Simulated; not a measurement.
The numbers below are computed, except where a source is named.
Task: All-electron atom: Lr I in [Rn] 5f14 7s2 7p1. Level of theory: scalar-relativistic Kohn-Sham, PBE, spin-unpolarised, spherical densities, point nucleus (a radial shooting solver on a logarithmic mesh with Libxc functionals). Some entries of the table are withheld. Estimate them.

| orbital | occ. | eigenvalue (Ry) | <1/r> (bohr^-1) | r(max) (bohr) |
|---|---|---|---|---|
| 1s | 2 | -11344.78 | 154.8 | (1) |
| 2s | 2 | -2219.847 | (2) | 0.04001 |
| 2p | 6 | -1751.420 | 27.99 | 0.03566 |
| 3s | 2 | -579.8947 | 13.22 | 0.1145 |
| 3p | 6 | -453.2952 | 10.90 | 0.1206 |
| 3d | 10 | -363.7626 | 9.951 | 0.09921 |
| 4s | 2 | -157.1803 | 5.788 | 0.2538 |
| 4p | 6 | -116.1228 | 4.888 | 0.2777 |
| 4d | 10 | -81.99440 | 4.401 | 0.2801 |
| 4f | 14 | -48.15561 | 4.059 | 0.2385 |
| 5s | 2 | -36.91712 | 2.694 | 0.5133 |
| 5p | 6 | -23.65817 | 2.259 | 0.5789 |
| 5d | 10 | -11.80403 | 1.903 | 0.6430 |
| 6s | 2 | (3) | (4) | 1.069 |
| 6p | 6 | -2.37768 | (5) | 1.315 |
| 5f | 14 | -1.05288 | 1.347 | 0.7626 |
| 7s | 2 | -0.48321 | 0.3763 | 2.824 |
| 7p | 1 | -0.13942 | 0.2374 | 4.259 |

Result: 
(1) 1s r(max) (bohr): 0.006451
(2) 2s <1/r> (bohr^-1): 36.47
(3) 6s eigenvalue (Ry): -5.41634
(4) 6s <1/r> (bohr^-1): 1.141
(5) 6p <1/r> (bohr^-1): 0.8606

Timing: the run behind this needed 0.17 s (wall time) on one thread (processor not recorded).
